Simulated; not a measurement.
Q: All-electron atom: the curium ion Cm56+ in [Kr] 4d4. All-electron calculation, scalar-relativistic Kohn-Sham, LDA (Slater exchange, VWN5 correlation), spin-polarised, spherical densities, finite nucleus; open shells are filled with parallel spins first (spin-orbit coupling, left out, can overturn this in heavy ions); Fermi nuclear charge, rms radius 5.8153 fm. Program: a radial shooting solver on a logarithmic mesh with Libxc functionals. Some entries of the table are withheld. Estimate them.

orbital  occ.  eigenvalue (hartree)  <1/r> (bohr^-1)  r(max) (bohr)
1s up       1             -4839.248            132.5       0.007518
1s down     1             -4839.237            132.5       0.007518
2s up       1             -1011.453            31.28        0.04522
2s down     1             -1011.221            31.28        0.04521
2p up       3             -848.6130            25.52        0.03909
2p down     3             -848.4060            25.52        0.03909
3s up       1             -339.3561            11.62         0.1277
3s down     1             -339.1948            11.62         0.1277
3p up       3             -294.2295            10.02         0.1312
3p down     3             -294.0549            10.03         0.1312
3d up       5             -258.5466            9.249         0.1071
3d down     5             -258.3270            9.249         0.1071
4s up       1             -157.2937            5.554         0.2721
4s down     1             -156.7465            5.554         0.2720
4p up       3                   (1)            4.950         0.2877
4p down     3                   (2)            4.946         0.2876
4d up       4             -126.6780            4.595         0.2825
4d down     0             -126.1371            4.593         0.2825

A: 
(1) 4p up eigenvalue (hartree): -140.8310
(2) 4p down eigenvalue (hartree): -140.2937

The calculation behind this took 0.17 s of wall time on one thread (processor not recorded).
